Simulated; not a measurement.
`[CH3][Al]([NH2])[AlH2]` and `[CH3][Al]([NH2])[SH]` differ in one atom or group.

PBE0-D4/def2-TZVP geometries, multiplicity 1. Each molecule was computed in one conformer, which needn't be the lowest.

| property | `[CH3][Al]([NH2])[AlH2]` |
| --- | --- |
| size of the dipole moment (PBE/def2-TZVPP) / D | 1.69 |
| HOMO energy (B3LYP/def2-TZVPP) / eV | -6.43 |
| HOMO–LUMO gap (PBE/def2-TZVPP) / eV | 2.64 |
| LUMO energy (PBE/def2-TZVPP) / eV | -2.94 |
| LUMO energy (B3LYP/def2-TZVPP) / eV | -2.38 |
| size of the dipole moment (B3LYP/def2-TZVPP) / D | 1.57 |

(1) Give the same properties after the change, and the shifts. (An estimate is asked.)

Answers

(1) Computed: 
```json
{"property": "size of the dipole moment (PBE/def2-TZVPP) / D", "`[CH3][Al]([NH2])[SH]`": "2.10", "shift": "0.41"}
{"property": "HOMO energy (B3LYP/def2-TZVPP) / eV", "`[CH3][Al]([NH2])[SH]`": "-6.91", "shift": "-0.48"}
{"property": "HOMO–LUMO gap (PBE/def2-TZVPP) / eV", "`[CH3][Al]([NH2])[SH]`": "5.17", "shift": "2.53"}
{"property": "LUMO energy (PBE/def2-TZVPP) / eV", "`[CH3][Al]([NH2])[SH]`": "-0.70", "shift": "2.24"}
{"property": "LUMO energy (B3LYP/def2-TZVPP) / eV", "`[CH3][Al]([NH2])[SH]`": "-0.22", "shift": "2.16"}
{"property": "size of the dipole moment (B3LYP/def2-TZVPP) / D", "`[CH3][Al]([NH2])[SH]`": "2.11", "shift": "0.54"}
```

With PBE0 the HOMO falls by 0.56 eV and the LUMO rises by 2.30 eV, so the gap widens by about 2.86 eV. PBE moves the HOMO by -0.30 eV and ωB97M-V by -0.87 eV. The zero-point energy changes by -9.9 kJ/mol with -3 modes. Dipoles are sizes alone; their direction can turn.

B3LYP here is the variant with VWN-RPA as its local correlation; programs differ in this.

Positive LUMOs are unbound, so they and the gaps depend on the basis.

Wall-clock times of runs on species here (10 to 11 atoms): PBE0-D4/def2-TZVPP single point (2 runs), 3.5 to 4.9 s each; B97M-V/def2-TZVPP single point (2 runs), 11 to 12 s each; wB97M-V/def2-TZVPP single point (2 runs), 15 to 16 s each; PBE0-D4/def2-TZVP relaxation (2 runs), 41 s to 3.3 min each; PBE0-D4/def2-TZVP vibrational analysis (2 runs), 2.6 to 3.5 min each. They ran on 2 threads of Arm Neoverse V2 (where recorded). Some hosts were shared, and the program was a development build.
